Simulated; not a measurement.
Results of a calculation; reference values are marked as such.
Cf53+, configuration [Kr] 4d9.

Level of theory: non-relativistic Kohn-Sham, TPSS, spin-polarised, spherical densities, point nucleus; open shells are filled with parallel spins first (spin-orbit coupling, left out, can overturn this in heavy ions); meta-GGA in the generalised Kohn-Sham scheme; relativity is left out, which matters for an element this heavy (a radial shooting solver on a logarithmic mesh with Libxc functionals).

Energy parts (Ry):
part                        energy
total                  -55642.1503
kinetic                 55636.7153
electron-nucleus      -122287.6485
Hartree                 11749.2766
exchange-correlation     -740.4938

Orbitals (lengths in bohr, moments of r in powers of bohr; <r^-3> diverges for s and p1/2; r(90%) holds 90 % of the orbital's charge):
| orbital | occ. | eigenvalue (Ry) | r(90%) | <r^2> | <1/r> | <r^-3> |
|---|---|---|---|---|---|---|
| 1s up | 1 | -8619.463 | 0.0274 | 0.0003176 | 97.45 | - |
| 1s down | 1 | -8619.463 | 0.0274 | 0.0003176 | 97.45 | - |
| 2s up | 1 | -1676.110 | 0.0985 | 0.004852 | 23.17 | - |
| 2s down | 1 | -1675.983 | 0.0985 | 0.004852 | 23.17 | - |
| 2p up | 3 | -1630.762 | 0.0874 | 0.003558 | 23.22 | 34260 |
| 2p down | 3 | -1630.667 | 0.0874 | 0.003558 | 23.22 | 34270 |
| 3s up | 1 | -571.6881 | 0.229 | 0.02824 | 9.306 | - |
| 3s down | 1 | -571.6432 | 0.229 | 0.02823 | 9.307 | - |
| 3p up | 3 | -550.0374 | 0.221 | 0.02565 | 9.262 | 8078 |
| 3p down | 3 | -549.9873 | 0.221 | 0.02564 | 9.263 | 8078 |
| 3d up | 5 | -510.1501 | 0.197 | 0.01925 | 9.189 | 1472 |
| 3d down | 5 | -510.0536 | 0.197 | 0.01925 | 9.188 | 1472 |
| 4s up | 1 | -266.6439 | 0.437 | 0.1079 | 4.645 | - |
| 4s down | 1 | -266.4117 | 0.437 | 0.1080 | 4.643 | - |
| 4p up | 3 | -256.4747 | 0.435 | 0.1055 | 4.593 | 2622 |
| 4p down | 3 | -256.2356 | 0.435 | 0.1056 | 4.591 | 2619 |
| 4d up | 5 | -238.2029 | 0.425 | 0.09800 | 4.494 | 462.3 |
| 4d down | 4 | -237.9511 | 0.426 | 0.09806 | 4.493 | 462.1 |
| 5s up | 0 | -153.5871 | 0.727 | 0.3094 | 2.715 | - |
| 5s down | 0 | -153.4973 | 0.727 | 0.3097 | 2.713 | - |
| 5p up | 0 | -148.5662 | 0.732 | 0.3112 | 2.680 | 1113 |
| 5p down | 0 | -148.4756 | 0.732 | 0.3114 | 2.679 | 1111 |

The highest occupied level is 4d down at -3237.5 eV. Virial ratio -V/T = 2.00010. Summed over all electrons, <r^2> = 2.166 bohr^2, which gives a Langevin (diamagnetic) susceptibility term of -1.72 x 10^-6 cm^3/mol. For comparison, the ionisation energy in NIST's Atomic Spectra Database is 3261 eV (theoretical). In exact Kohn-Sham theory the highest level is minus the ionisation energy, but local and semilocal functionals leave it too shallow, through self-interaction and a potential that decays too fast; potentials with the right tail come closer. The spin density at the nucleus is -1.931 e/bohr^3 (1s -0.038, 2s -2.923, 3s -2.539, 4s 3.569).

Timing: the run behind this took 0.13 s of wall time on one thread (processor not recorded).
